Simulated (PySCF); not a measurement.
PySCF job for C3H9NSi2, SMILES CC1[SiH2][SiH2]CN=1, HF/def2-TZVP. Geometry: PBE0-D3(BJ)/def2-SVP. This is a generated structure with no PubChem entry under its InChIKey; it may be hypothetical. The values are those of a single conformer.

```python
import numpy as np
from pyscf import gto, scf, dft, lo
from pyscf.data import radii
from pyscf.prop.polarizability import rks as pol

mol = gto.M(
    atom='''
    C     2.61185794   -0.53718184    0.01164484
    C     1.12444414   -0.37578320   -0.08517063
    N     0.44346261   -1.24779014   -0.71659576
    C    -0.99432976   -1.15548873   -0.85089899
    Si   -1.81057844    0.38022815    0.00015072
    Si    0.25101539    1.13950269    0.73891901
    H     2.92822060   -0.59129844    1.06638058
    H     2.92843498   -1.45049458   -0.51167891
    H     3.12580062    0.33352573   -0.42801827
    H    -1.43378933   -2.08878346   -0.45758678
    H    -1.23722137   -1.16849035   -1.92781888
    H    -2.77159420   -0.01144919    1.07530343
    H    -2.50791485    1.26757863   -0.97923598
    H     0.48944522    1.15448505    2.21528291
    H     0.75642894    2.42394825    0.16311474
    ''',
    basis='def2-TZVP',
    charge=0,
    spin=0,
    max_memory=1600,
    verbose=4,
)
mf = scf.RHF(mol).density_fit(auxbasis='def2-universal-jkfit')
mf.conv_tol = 1e-10
mf.max_cycle = 100
mf.kernel()
mf.analyze()

# [left out here: the lines that compute and print the populations, bond orders and multipoles]
```

Log of the run:

```
PySCF version 2.14.0

[INPUT] verbose = 4
[INPUT] num. atoms = 15
[INPUT] num. electrons = 62
[INPUT] charge = 0
[INPUT] spin (= nelec alpha-beta = 2S) = 0
[INPUT] symmetry False subgroup None
[INPUT] Mole.unit = angstrom
[INPUT] Symbol           X                Y                Z      unit          X                Y                Z       unit  Magmom
[INPUT]  1 C      2.611857940000  -0.537181840000   0.011644840000 AA    4.935696182871  -1.015126556690   0.022005558364 Bohr   0.0
[INPUT]  2 C      1.124444140000  -0.375783200000  -0.085170630000 AA    2.124891466972  -0.710127330213  -0.160949164557 Bohr   0.0
[INPUT]  3 N      0.443462610000  -1.247790140000  -0.716595760000 AA    0.838022879385  -2.357981625533  -1.354169728425 Bohr   0.0
[INPUT]  4 C     -0.994329760000  -1.155488730000  -0.850898990000 AA   -1.879010923905  -2.183557239722  -1.607966050769 Bohr   0.0
[INPUT]  5 Si    -1.810578440000   0.380228150000   0.000150720000 AA   -3.421497378642   0.718527068350   0.000284819521 Bohr   0.0
[INPUT]  6 Si     0.251015390000   1.139502690000   0.738919010000 AA    0.474350340151   2.153348002305   1.396354557135 Bohr   0.0
[INPUT]  7 H      2.928220600000  -0.591298440000   1.066380580000 AA    5.533534966310  -1.117392109483   2.015167240755 Bohr   0.0
[INPUT]  8 H      2.928434980000  -1.450494580000  -0.511678910000 AA    5.533940085796  -2.741037501366  -0.966933003616 Bohr   0.0
[INPUT]  9 H      3.125800620000   0.333525730000  -0.428018270000 AA    5.906907091796   0.630272285196  -0.808837306610 Bohr   0.0
[INPUT] 10 H     -1.433789330000  -2.088783460000  -0.457586780000 AA   -2.709469154024  -3.947228672921  -0.864713692422 Bohr   0.0
[INPUT] 11 H     -1.237221370000  -1.168490350000  -1.927818880000 AA   -2.338009544759  -2.208126740697  -3.643049700966 Bohr   0.0
[INPUT] 12 H     -2.771594200000  -0.011449190000   1.075303430000 AA   -5.237553966433  -0.021635833448   2.032028983505 Bohr   0.0
[...]
pop of  0 C 3dyz          0.00152
pop of  0 C 3dz^2         0.00261
pop of  0 C 3dxz          0.00045
pop of  0 C 3dx2-y2       0.00283
pop of  0 C 4dxy          0.00045
pop of  0 C 4dyz          0.00022
pop of  0 C 4dz^2         0.00013
pop of  0 C 4dxz          0.00029
pop of  0 C 4dx2-y2       0.00016
pop of  0 C 4f-3          0.00014
pop of  0 C 4f-2          0.00008
pop of  0 C 4f-1          0.00003
pop of  0 C 4f+0          0.00087
pop of  0 C 4f+1          0.00037
pop of  0 C 4f+2          0.00029
pop of  0 C 4f+3          0.00092
pop of  1 C 1s            1.99999
pop of  1 C 2s            1.03711
pop of  1 C 3s            0.00477
pop of  1 C 4s            0.00138
pop of  1 C 5s            0.00024
pop of  1 C 2px           1.02093
pop of  1 C 2py           1.02288
pop of  1 C 2pz           0.91569
pop of  1 C 3px           0.00285
pop of  1 C 3py           0.00563
pop of  1 C 3pz           0.00590
pop of  1 C 4px           0.00061
pop of  1 C 4py           0.00285
pop of  1 C 4pz           0.00125
pop of  1 C 3dxy          0.00328
pop of  1 C 3dyz          0.00241
pop of  1 C 3dz^2         0.00320
pop of  1 C 3dxz          0.00282
pop of  1 C 3dx2-y2       0.00348
pop of  1 C 4dxy          0.00055
pop of  1 C 4dyz          0.00046
pop of  1 C 4dz^2         0.00013
pop of  1 C 4dxz          0.00035
pop of  1 C 4dx2-y2       0.00042
pop of  1 C 4f-3          0.00015
pop of  1 C 4f-2          0.00058
pop of  1 C 4f-1          0.00017
pop of  1 C 4f+0          0.00041
pop of  1 C 4f+1          0.00030
pop of  1 C 4f+2          0.00034
pop of  1 C 4f+3          0.00066
pop of  2 N 1s            1.99999
pop of  2 N 2s            1.39133
pop of  2 N 3s            0.00954
pop of  2 N 4s            0.00039
pop of  2 N 5s            0.00008
pop of  2 N 2px           1.19176
pop of  2 N 2py           1.43943
pop of  2 N 2pz           1.21308
pop of  2 N 3px           0.00539
pop of  2 N 3py           0.00902
pop of  2 N 3pz           0.00727
pop of  2 N 4px           0.00032
pop of  2 N 4py           0.00023
pop of  2 N 4pz           0.00023
pop of  2 N 3dxy          0.00237
pop of  2 N 3dyz          0.00359
pop of  2 N 3dz^2         0.00361
pop of  2 N 3dxz          0.00084
pop of  2 N 3dx2-y2       0.00295
pop of  2 N 4dxy          0.00008
pop of  2 N 4dyz          0.00015
pop of  2 N 4dz^2         0.00010
pop of  2 N 4dxz          0.00009
pop of  2 N 4dx2-y2       0.00021
pop of  2 N 4f-3          0.00015
pop of  2 N 4f-2          0.00031
pop of  2 N 4f-1          0.00006
pop of  2 N 4f+0          0.00012
pop of  2 N 4f+1          0.00019
pop of  2 N 4f+2          0.00012
pop of  2 N 4f+3          0.00048
pop of  3 C 1s            1.99999
pop of  3 C 2s            1.05457
pop of  3 C 3s            0.00249
pop of  3 C 4s            0.00265
pop of  3 C 5s            0.00019
pop of  3 C 2px           0.91066
pop of  3 C 2py           1.16652
pop of  3 C 2pz           1.13274
pop of  3 C 3px           0.00428
pop of  3 C 3py           0.00258
pop of  3 C 3pz           0.00240
pop of  3 C 4px           0.00201
pop of  3 C 4py           0.00137
pop of  3 C 4pz           0.00079
pop of  3 C 3dxy          0.00352
pop of  3 C 3dyz          0.00164
pop of  3 C 3dz^2         0.00208
pop of  3 C 3dxz          0.00267
pop of  3 C 3dx2-y2       0.00241
pop of  3 C 4dxy          0.00040
pop of  3 C 4dyz          0.00027
pop of  3 C 4dz^2         0.00066
pop of  3 C 4dxz          0.00009
pop of  3 C 4dx2-y2       0.00054
pop of  3 C 4f-3          0.00006
pop of  3 C 4f-2          0.00005
pop of  3 C 4f-1          0.00004
pop of  3 C 4f+0          0.00089
pop of  3 C 4f+1          0.00032
pop of  3 C 4f+2          0.00012
pop of  3 C 4f+3          0.00088
pop of  4 Si 1s           2.00000
pop of  4 Si 2s           1.99992
pop of  4 Si 3s           1.05326
pop of  4 Si 4s           0.00208
pop of  4 Si 5s           0.00012
pop of  4 Si 2px          1.99999
pop of  4 Si 2py          1.99999
pop of  4 Si 2pz          1.99999
pop of  4 Si 3px          0.85034
pop of  4 Si 3py          0.76614
pop of  4 Si 3pz          0.79682
pop of  4 Si 4px          0.00818
pop of  4 Si 4py          0.00642
pop of  4 Si 4pz          0.00670
pop of  4 Si 5px          0.00027
pop of  4 Si 5py          0.00040
pop of  4 Si 5pz          0.00026
pop of  4 Si 6px          0.00001
pop of  4 Si 6py          0.00001
pop of  4 Si 6pz          0.00001
pop of  4 Si 3dxy         0.01080
pop of  4 Si 3dyz         0.01014
pop of  4 Si 3dz^2        0.00416
pop of  4 Si 3dxz         0.01190
pop of  4 Si 3dx2-y2      0.00455
pop of  4 Si 4dxy         0.00181
pop of  4 Si 4dyz         0.00168
pop of  4 Si 4dz^2        0.00029
pop of  4 Si 4dxz         0.00311
pop of  4 Si 4dx2-y2      0.00102
pop of  4 Si 4f-3         0.00037
pop of  4 Si 4f-2         0.00144
pop of  4 Si 4f-1         0.00014
pop of  4 Si 4f+0         0.00015
pop of  4 Si 4f+1         0.00046
pop of  4 Si 4f+2         0.00078
pop of  4 Si 4f+3         0.00013
pop of  5 Si 1s           2.00000
pop of  5 Si 2s           1.99992
pop of  5 Si 3s           1.06198
pop of  5 Si 4s           0.00216
pop of  5 Si 5s           0.00012
pop of  5 Si 2px          1.99999
pop of  5 Si 2py          1.99999
pop of  5 Si 2pz          1.99999
pop of  5 Si 3px          0.86685
pop of  5 Si 3py          0.76718
pop of  5 Si 3pz          0.80604
pop of  5 Si 4px          0.00618
pop of  5 Si 4py          0.00736
pop of  5 Si 4pz          0.00714
pop of  5 Si 5px          0.00037
pop of  5 Si 5py          0.00045
pop of  5 Si 5pz          0.00024
pop of  5 Si 6px          0.00002
pop of  5 Si 6py          0.00001
pop of  5 Si 6pz          0.00000
pop of  5 Si 3dxy         0.00624
pop of  5 Si 3dyz         0.00763
pop of  5 Si 3dz^2        0.01234
pop of  5 Si 3dxz         0.00431
pop of  5 Si 3dx2-y2      0.01162
pop of  5 Si 4dxy         0.00192
pop of  5 Si 4dyz         0.00098
pop of  5 Si 4dz^2        0.00257
pop of  5 Si 4dxz         0.00094
pop of  5 Si 4dx2-y2      0.00141
pop of  5 Si 4f-3         0.00042
pop of  5 Si 4f-2         0.00014
pop of  5 Si 4f-1         0.00024
pop of  5 Si 4f+0         0.00133
pop of  5 Si 4f+1         0.00031
pop of  5 Si 4f+2         0.00021
pop of  5 Si 4f+3         0.00099
pop of  6 H 1s            0.89315
pop of  6 H 2s            0.00411
pop of  6 H 3s            0.00180
pop of  6 H 2px           0.00020
pop of  6 H 2py           0.00003
pop of  6 H 2pz           0.00113
pop of  7 H 1s            0.87983
pop of  7 H 2s            0.00617
pop of  7 H 3s            0.00207
pop of  7 H 2px           0.00013
pop of  7 H 2py           0.00088
pop of  7 H 2pz           0.00030
pop of  8 H 1s            0.89311
pop of  8 H 2s            0.00411
pop of  8 H 3s            0.00180
pop of  8 H 2px           0.00042
pop of  8 H 2py           0.00071
pop of  8 H 2pz           0.00024
pop of  9 H 1s            0.88397
pop of  9 H 2s            0.00441
pop of  9 H 3s            0.00198
pop of  9 H 2px           0.00021
pop of  9 H 2py           0.00106
pop of  9 H 2pz           0.00020
pop of  10 H 1s           0.88397
pop of  10 H 2s           0.00441
pop of  10 H 3s           0.00198
pop of  10 H 2px          0.00011
pop of  10 H 2py          0.00011
pop of  10 H 2pz          0.00126
pop of  11 H 1s           1.11525
pop of  11 H 2s           0.00271
pop of  11 H 3s           0.00072
pop of  11 H 2px          0.00200
pop of  11 H 2py          0.00041
pop of  11 H 2pz          0.00237
pop of  12 H 1s           1.11522
pop of  12 H 2s           0.00271
pop of  12 H 3s           0.00072
pop of  12 H 2px          0.00111
pop of  12 H 2py          0.00162
pop of  12 H 2pz          0.00206
pop of  13 H 1s           1.11253
pop of  13 H 2s           0.00283
pop of  13 H 3s           0.00079
pop of  13 H 2px          0.00020
pop of  13 H 2py          0.00009
pop of  13 H 2pz          0.00452
pop of  14 H 1s           1.11254
pop of  14 H 2s           0.00283
pop of  14 H 3s           0.00080
pop of  14 H 2px          0.00061
pop of  14 H 2py          0.00343
pop of  14 H 2pz          0.00076
 [note: PySCF takes these on meta-Lowdin orbitals]
 ** Mulliken atomic charges  **
charge of    0C =     -0.28874
charge of    1C =     -0.04180
charge of    2N =     -0.28348
charge of    3C =     -0.29990
charge of    4Si =      0.45615
charge of    5Si =      0.42044
charge of    6H =      0.09957
charge of    7H =      0.11062
charge of    8H =      0.09961
charge of    9H =      0.10818
charge of   10H =      0.10817
charge of   11H =     -0.12346
charge of   12H =     -0.12343
charge of   13H =     -0.12097
charge of   14H =     -0.12097
Dipole moment(X, Y, Z, Debye): -0.19929,  0.94519,  0.55742
Mulliken charges [-0.3153 -0.0232 -0.2986 -0.2171  0.2106  0.2005  0.1126  0.1249  0.1126
  0.1207  0.1207 -0.0398 -0.0399 -0.0344 -0.0344] spin [0. 0. 0. 0. 0. 0. 0. 0. 0. 0. 0. 0. 0. 0. 0.]
lowdin charges [-0.2714 -0.3574  0.0812 -0.4108  0.2495  0.2721  0.1205  0.1223  0.1206
  0.1263  0.1264 -0.0466 -0.0466 -0.0431 -0.0431] spin [0. 0. 0. 0. 0. 0. 0. 0. 0. 0. 0. 0. 0. 0. 0.]
meta_lowdin charges [-0.2887 -0.0418 -0.2835 -0.2999  0.4561  0.4204  0.0996  0.1106  0.0996
  0.1082  0.1082 -0.1235 -0.1234 -0.121  -0.121 ] spin [0. 0. 0. 0. 0. 0. 0. 0. 0. 0. 0. 0. 0. 0. 0.]
IAO charges [-0.3729 -0.07   -0.3065 -0.391   0.5658  0.5249  0.1267  0.1414  0.1268
  0.1364  0.1364 -0.1557 -0.1556 -0.1534 -0.1534] spin [0. 0. 0. 0. 0. 0. 0. 0. 0. 0. 0. 0. 0. 0. 0.]
bond order C1-C2: Mayer 0.935, Wiberg (Lowdin) 1.283
bond order C1-N3: Mayer -0.040, Wiberg (Lowdin) 0.198
bond order C2-N3: Mayer 1.930, Wiberg (Lowdin) 2.202
bond order C2-C4: Mayer 0.006, Wiberg (Lowdin) 0.267
bond order N3-C4: Mayer 0.910, Wiberg (Lowdin) 1.349
bond order C2-Si5: Mayer 0.006, Wiberg (Lowdin) 0.133
bond order N3-Si5: Mayer 0.017, Wiberg (Lowdin) 0.122
bond order C4-Si5: Mayer 0.939, Wiberg (Lowdin) 1.075
bond order C1-Si6: Mayer -0.011, Wiberg (Lowdin) 0.123
bond order C2-Si6: Mayer 0.937, Wiberg (Lowdin) 0.981
bond order N3-Si6: Mayer 0.033, Wiberg (Lowdin) 0.190
bond order C4-Si6: Mayer -0.002, Wiberg (Lowdin) 0.132
bond order Si5-Si6: Mayer 0.993, Wiberg (Lowdin) 1.062
bond order C1-H7: Mayer 0.976, Wiberg (Lowdin) 0.896
bond order C1-H8: Mayer 0.982, Wiberg (Lowdin) 0.897
bond order C1-H9: Mayer 0.976, Wiberg (Lowdin) 0.896
bond order C4-H10: Mayer 0.961, Wiberg (Lowdin) 0.874
bond order C4-H11: Mayer 0.961, Wiberg (Lowdin) 0.874
bond order Si5-H12: Mayer 0.968, Wiberg (Lowdin) 0.940
bond order Si5-H13: Mayer 0.968, Wiberg (Lowdin) 0.940
bond order Si6-H14: Mayer 0.964, Wiberg (Lowdin) 0.936
bond order Si6-H15: Mayer 0.964, Wiberg (Lowdin) 0.936
dipole / D [-0.1993  0.9452  0.5574] traceless quadrupole (Buckingham) / D A [[ 3.67    3.2628  2.4403]
 [ 3.2628 -3.3387 -2.0029]
 [ 2.4403 -2.0029 -0.3313]]
ESP charges [-0.6056  0.5791 -0.6305  0.0473  0.1709  0.1938  0.1453  0.1609  0.1465
  0.0732  0.0714 -0.0825 -0.0813 -0.0946 -0.0939]
Isotropic polarizability 91.9304422352
Polarizability anisotropy 23.6690250431
 [note: both in bohr^3. PySCF takes this anisotropy from the diagonal elements alone; the off-diagonal ones (xy 2.75, xz 6.21, yz 10.55) are not small in these axes, so the rotation-invariant anisotropy is larger]
```

The calculation finished and met its thresholds.

Cost: around 50 core-seconds (rough).
